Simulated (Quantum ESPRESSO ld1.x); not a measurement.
All-electron atom: Fr2+ in [Xe] 4f14 5d9.5 6s2 6p5 7s0.5 (fractional occupations, a model configuration). Calculated with ld1.x of Quantum ESPRESSO 7.5: Dirac Kohn-Sham, PBE, spin-unpolarised, spherical densities, point nucleus; open shells fill j = l - 1/2 first.

Spin-orbit splittings of the eigenvalues, e(l+1/2) - e(l-1/2), with zeta = 2 splitting/(2l+1) and mean radii in bohr:

shell,occ.,splitting (eV),zeta (eV),<r> j=l-1/2,<r> j=l+1/2
2p,6,2910,1940,0.05011,0.05967
3p,6,660.4,440.3,0.1506,0.1679
3d,10,137.5,55.02,0.1453,0.1505
4p,6,167.1,111.4,0.3495,0.3849
4d,10,31.07,12.43,0.3850,0.3959
4f,14,7.623,2.178,0.3943,0.4000
5p,6,35.99,24.00,0.7876,0.8692
5d,9.5,5.062,2.025,1.008,1.039
6p,5,5.394,3.596,1.940,2.167
6d,0,0.4284,0.1714,3.157,3.257
7p,0,0.9312,0.6208,4.692,5.102

The calculation behind this took 1.1 s (wall time) on one thread (processor not recorded).
